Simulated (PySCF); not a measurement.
Species: C4H4AlF3O4S.
Numbering: `[O:1]=[S:2](=[O:3])([C:4]1=[CH:5][O:6][AlH2-:7][O+:8]=[CH:9]1)[C:10]([F:11])([F:12])[F:13]` (hydrogens: H14 on C5; H15, H16 on Al7; H17 on C9)

Geometry (PBE0-D3(BJ)/def2-SVP, Å), atoms numbered from 1 in this order:
```xyz
17
C4H4AlF3O4S angstrom
O     -1.5712   -1.8745    1.6134
S     -1.5542   -0.4764    1.2171
O     -2.0696    0.5995    2.0475
C      0.0574   -0.0588    0.6777
C      0.4570    1.2916    0.7246
O      1.5960    1.7031    0.3970
Al     3.0758    0.6989   -0.2104
O      2.1160   -0.9206   -0.0797
C      0.9293   -1.0954    0.2889
C     -2.5354   -0.3926   -0.3660
F     -2.4594    0.8319   -0.8622
F     -3.7892   -0.6966   -0.1161
F     -2.0311   -1.2474   -1.2418
H     -0.2739    2.0374    1.0801
H      4.1841    0.7142    0.9164
H      3.3010    1.0225   -1.7417
H      0.5508   -2.1311    0.3176
```

Computed with PySCF at PBE0/pcSseg-1, non-relativistic, on one gas-phase PBE0-D3(BJ)/def2-SVP geometry that isn't relaxed in the solvent. The solvent is an IEF-PCM continuum (Bondi radii, 1.10 Å for H, scaled by 1.2). The model holds no explicit solvent molecules, cavitation or dispersion.

| run | E − E(gas) (kcal/mol) | HOMO (eV) | HOMO–LUMO gap (eV) | dipole (D) |
| --- | --- | --- | --- | --- |
| gas | 0.00 | -8.26 | 4.98 | 1.38 |
| P | -6.33 | -8.11 | 5.25 | 1.60 |
| Q | -7.58 | -8.09 | 5.30 | 1.65 |

Question: The runs were made in chloroform and dichloromethane. Which run belongs to which solvent?

Answer: P = chloroform, Q = dichloromethane. The dielectric constants are 4.711 (chloroform), 8.93 (dichloromethane), and the energy falls further as ε rises. In this model the ground state sees the solvent through ε alone.

Question: How constant is the ratio of the lowering to (ε − 1)/(2ε + 1)?

Answer: 
| solvent | (ε − 1)/(2ε + 1) | E − E(gas) (kcal/mol) | ratio (kcal/mol) | polarisation term (kcal/mol) |
| --- | --- | --- | --- | --- |
| chloroform | 0.356 | -6.33 | -17.8 | -6.87 |
| dichloromethane | 0.420 | -7.58 | -18.0 | -8.36 |

The ratio changes by +1.5 % in size from chloroform to dichloromethane. The polarisation term is half the interaction of the solute with the induced surface charges.

The run took 76 s of wall time on one thread of an Arm Neoverse V2, shared host, and the process peaked at 1.4 GiB of memory. This is the whole shielding run at PBE0/pcSseg-1 in dichloromethane, SCF included.
